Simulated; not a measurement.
Tl37+, 44 electrons, occupied as [Kr] 4d7 5s1 (not the ground configuration). Method: scalar-relativistic Kohn-Sham, AM05, spin-polarised, spherical densities, point nucleus; open shells are filled with parallel spins first (spin-orbit coupling, left out, can overturn this in heavy ions); computed with a radial shooting solver on a logarithmic mesh with Libxc functionals.

Local quantities along the radius. ELF = 1/(1 + alpha^2) is the electron localisation function; alpha = (tau - tau_W)/tau_unif compares the Pauli kinetic energy density with that of the uniform gas (summed over spins). tau is taken from the large components.

```
   r/bohr * ELF (the largest magnitude, 1, reaches the edge; | marks zero)
0.0007065 |                                                      *
0.0009127 |                                                      *
 0.001179 |                                                      *
 0.001523 |                                                      *
 0.001967 |                                                      *
 0.002541 |                                                      *
 0.003283 |                                                      *
  0.00424 |                                                      *
 0.005477 |                                                      *
 0.007075 |                                                     *
  0.00914 |                                                    *
  0.01181 |                                               *
  0.01525 |                                   *
   0.0197 |                     *
  0.02545 |                  *
  0.03287 |                           *
  0.04246 |                                      *
  0.05485 |                                       *
  0.07085 |                           *
  0.09153 |                  *
   0.1182 |                              *
   0.1527 |                                        *
   0.1973 |                             *
   0.2548 |           *
   0.3292 |                                  *
   0.4252 |                                         *
   0.5493 |                        *
   0.7096 |            *
   0.9166 |                     *
    1.184 |                        *
    1.529 |       *
```

On this mesh the ELF has minima near r = 0.022, 0.092, 0.25, 0.71 bohr, which separate the shells, and maxima near 0.048 (0.74), 0.15 (0.75), 0.37 (0.76), 1.0 (0.46).

Self-consistent cycle (total energy in hartree, residual of the potential): 1: -19292.92651, 1e+02; 2: -19370.92765, 7e+01; 3: -19424.67806, 1e+00; 4: -19424.87166, 7e-01; 5: -19424.79082, 1e-02; 6: -19424.79045, 5e-04; 7: -19424.79052, 4e-04; 8: -19424.79051, 2e-04; 9: -19424.79051, 7e-05; 10: -19424.79050, 6e-06; 11: -19424.79050, 3e-06; 12: -19424.79050, 2e-08; 13: -19424.79050, 2e-09.

Run time: the calculation behind this took 0.3 s (wall time) on one thread of Arm Neoverse N1. The host was shared with other jobs.
